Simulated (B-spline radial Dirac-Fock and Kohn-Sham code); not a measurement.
Z = 109 (meitnerium), transition energy 130 keV. These are calculated numbers from an atomic code on a B-spline grid; the model is a Dirac-Hartree-Slater potential of the neutral atom with a Latter tail (no hole, which puts coefficients of high multipoles low close above an edge), finite nucleus with surface currents. The K shell is not open to conversion at this energy. Subshells that would emit electrons below 1 keV are left out.

Q: A pure transition shows α(L) = 0.0776, L1/L2 = 1.07 and L1/L3 = 1.75. What is its multipolarity?
A. E1
B. E2
C. M1
D. E4
E. M4
F. M3
G. M2
H. E3

A: A. For comparison, α(L), L1/L2, L1/L3 are E2 13.2, 0.0901, 0.211; E3 210, 0.0673, 0.208; E4 1960, 0.0565, 0.184; M1 9.98, 5.51, 435; M2 89.4, 7.78, 4.47; M3 989, 6.75, 0.620; M4 10500, 5.74, 0.223.
